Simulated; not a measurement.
Results of a calculation; reference values are marked as such.
Q: Spin polarisation of the 2p5 shell in neutral fluorine. Start: [He] 2s2 2p(up 2.5, down 2.5); electrons of 2p are moved from spin down to spin up, other shells keep equal spins. Code: a radial shooting solver on a logarithmic mesh with Libxc functionals. Model: non-relativistic Kohn-Sham, PBE, spin-polarised, spherical densities, point nucleus. Estimate the energy gained and the exchange splitting at a moment of 1 Bohr magnetons.

A: At moment 1 the spin-polarisation energy is -0.407 eV and the 2p exchange splitting 1.629 eV, that is 1.629 eV per Bohr magneton; E = -I m^2/4 would give I = 1.628 eV.

Timing: of two timed runs behind this, the shorter took 0.08 s of wall time and the longer 0.13 s, on one thread (processor not recorded).
